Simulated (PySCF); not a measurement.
# Dipole response of Fr⁻ (francium, charge -1)

[Rn] 7s2, closed-shell 1S. Calculation: PySCF 2.14, in aug-cc-pVDZ-X2C; the spin-free X2C one-electron Hamiltonian (Gaussian nucleus). Coupled (time-dependent) response in atomic units; α is the mean over directions. A double-zeta set is small for polarisabilities.

| method | mean α (bohr³) | C₆ (like pair) | S(−4) |
| --- | --- | --- | --- |
| UHF | 2612 | 124900 | 5506000 |

S(−4) is the Cauchy moment in α(ω) = α(0) + S(−4) ω² + …

α(iu) at UHF:

```tsv
u (hartree)	α(iu) (bohr³)
0	2612
0.0500	572.5
0.100	202.4
0.200	66.13
0.300	36.10
0.500	17.69
0.750	9.791
1.00	6.184
1.50	3.055
2.00	1.795
3.00	0.8267
5.00	0.3040
```

A single London oscillator, α(iu) = α/(1 + u²/ω²), gives C₆ = (3/4) ω α². Matching the computed C₆ needs ω = 4 × 124900 / (3 × 2612²) = 0.0244 hartree.

For an ion, C₆ is the dispersion term alone; charge-induced terms of lower order in 1/R come first.

Spin-orbit coupling, which splits the p, d and f shells strongly at this Z, is absent. The outer electron is barely bound at this level, so radii and moments hang on the diffuse functions.
